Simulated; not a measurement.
Cartesian coordinates (Å):
```xyz
6

N      2.7394    -0.0470     0.1118
C      1.6082    -0.2733     0.0579
N      0.3419    -0.5789    -0.0041
Si    -1.0806     0.1055    -0.0414
H     -1.3504     1.5531    -0.0068
H     -2.2586    -0.7594    -0.1175
```
Charge +1, spin multiplicity 2.

Method: frozen-core CCSD(T)/cc-pVTZ // CAM-B3LYP-D3(BJ)/def2-TZVP. The geometry is that of the parent before the electron was removed.

| Property | Result |
|---|---|
| HF energy | -436.56966 Ha |
| MP2 correlation energy | -0.57486 Ha |

Q: Estimate the CCSD correlation energy, the (T) correction, the total energy and the T1 diagnostic.

A: 
```yaml
CCSD correlation energy: -0.61100 Ha
"(T) correction": -0.03055 Ha
CCSD(T) total energy: -437.21121 Ha
T1 diagnostic: 0.030
```
